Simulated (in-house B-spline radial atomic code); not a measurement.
A radial electron density 4πr²n(r) was computed for an atom or ion in its tabulated ground configuration with a B-spline radial code for spherical atoms; method: Dirac-Kohn-Sham relativistic LDA, spherical fractional occupations. Columns: r (bohr), 4πr²n(r) (electrons per bohr), bar.

```
0.000196    4.678 #
0.000244    6.457 #
0.000302    8.739 ##
0.000376     11.8 ###
0.000467    15.75 ###
0.000579    20.78 #####
 0.00072     27.3 ######
0.000894    35.46 ########
 0.00111    45.58 ##########
 0.00138    57.97 #############
 0.00171    72.44 ################
 0.00213    89.42 ###################
 0.00264    107.6 #######################
 0.00328    126.5 ############################
 0.00407    144.2 ###############################
 0.00506    158.5 ###################################
 0.00629      167 ####################################
 0.00781    167.9 #####################################
  0.0097    161.7 ###################################
   0.012    152.1 #################################
   0.015    145.4 ################################
  0.0186    149.6 #################################
  0.0231      167 ####################################
  0.0287    189.8 #########################################
  0.0356    201.9 ############################################
  0.0442    192.4 ##########################################
  0.0549    171.7 #####################################
  0.0682      167 ####################################
  0.0847    187.7 #########################################
   0.105    200.8 ############################################
   0.131    173.4 ######################################
   0.162    137.2 ##############################
   0.201    138.2 ##############################
    0.25    151.8 #################################
   0.311    123.1 ###########################
   0.386    75.34 ################
   0.479    56.06 ############
   0.595    54.32 ############
   0.739    44.49 ##########
   0.918    30.43 #######
    1.14    19.94 ####
    1.42    11.71 ###
    1.76    5.332 #
    2.19    1.604 
    2.71   0.3033 
    3.37  0.02953 
    4.19 0.001326 
     5.2 2.384e-05
```

(1) Which atom or ion is it?
A. No6+
B. No4+
C. Lr5+
D. No5+

## Answers

(1) D. The area under the curve, ∫4πr²n dr = ∫r·4πr²n d(ln r) on this logarithmic grid, is 97 electrons, which only this option has. The configuration is [Rn] 5f11.

Cost: the calculation behind this needed 1.7 s of wall time on one thread (processor not recorded).
